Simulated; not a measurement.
Input (B3LYP-D3(BJ)/def2-TZVP):

Input:
```yaml
crystal:
  periodic: [false, false, false]
  atoms:
    - {symbol: N, position_ang: [0.02886435, -0.00037389, -0.29193735]}
    - {symbol: O, position_ang: [1.07323206, 0.29712352, 0.17149992]}
    - {symbol: O, position_ang: [-1.05103204, -0.28370503, 0.09225171]}
basis:
  gaussian:
    orbitals: def2-TZVP
hamiltonian:
  xc: b3lyp
  dispersion: d3bj
magnetization: {spin_polarized: true, initial_magnetization: 1}
relax: {f_tol: 0.002, max_steps: 150}
```

End of the output:

```
the calculation of the forces begins
reference -5582.88197493 eV, -205.1671283655 hartree; 12, 11 occupied and 81, 82 virtual orbitals, 457 factors
relax step   4: F+E_penalty+E_count = -5582.92324283 eV  Δ(F+E_penalty+E_count) = -1.504e-5 eV  max|allowed force component| = 6.122e-4 eV/Å  Δτ_max = 0.0003 Å  (37 SCF iters, accepted)
integrals: 0.01 GiB planned
457 factors; their error is unknown
mean field: 0.25 GiB planned
mean field evaluation 64: about -5582.8818 eV, gradient 5.8e-5 eV
mean field -5582.88181686 eV, -205.1671225566 hartree, gradient 1.9e-5 eV, S^2 0.753655; 1 other end points of the search recorded, 0 dependent functions left out
the calculation of the forces begins
reference -5582.88197493 eV, -205.1671283655 hartree; 12, 11 occupied and 81, 82 virtual orbitals, 457 factors
Total energy: -5582.92340090 eV, -205.1686507418 hartree
Atom 0 at     0.029887    -0.000789    -0.316591 Å, force     0.000017    -0.000000    -0.000177 eV/Å
Atom 1 at     1.068672     0.296224     0.183678 Å, force     0.000596     0.000165     0.000109 eV/Å
Atom 2 at    -1.047494    -0.282390     0.104728 Å, force    -0.000613    -0.000165     0.000068 eV/Å
Dipole moment:     0.002862    -0.001143    -0.068336 e Å
```
